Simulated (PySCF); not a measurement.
H$_{2}$B, charge +1, singlet, geometry from GFN2-xTB (a state made from the parent by changing its charge); HF/def2-SV(P) (PySCF).

This input is right and runs as meant.

Input for PySCF:
```python
from pyscf import gto, scf

mol = gto.Mole()
mol.atom = '''
    B     0.00000000    0.00000000    0.00000000
    H    -0.00000000   -0.00000000   -1.17535462
    H     0.00000000    0.00000000    1.17535462
'''
mol.basis = 'def2-sv(p)'
mol.charge = 1
mol.verbose = 3
mol.build()

mf = scf.RHF(mol)
mf.kernel()
```

It converges to -25.44257 Eh.

Edit:
```diff
-    H     0.00000000    0.00000000    1.17535462
 '''
```

Q: What happens when this is run?

A: The line of atom 3 (H) was lost. The run stops with an error: `RuntimeError: Electron number 5 and spin 0 are not consistent`.

Edit:
```diff
-    H    -0.00000000   -0.00000000   -1.17535462
-    H     0.00000000    0.00000000    1.17535462
+H    -0.00000000   -0.00000000   -2.22109833
+H     0.00000000    0.00000000    2.22109833
 '''
```

Q: What does the program do after this edit?

A: Coordinates in bohr were typed where the program reads ångström. The run ends without an error, but with the wrong result: -25.14326 Eh against -25.44257 Eh for the correct input (187.8 kcal/mol). Signs: nuclear repulsion 2.50 Eh in place of 4.73 Eh.

Edit:
```diff
 mf = scf.RHF(mol)
+mf.max_cycle = 4
 mf.kernel()
```

Q: Predict the outcome of the edited job.

A: max_cycle is too small for the SCF. The run doesn't converge: `SCF not converged.`.
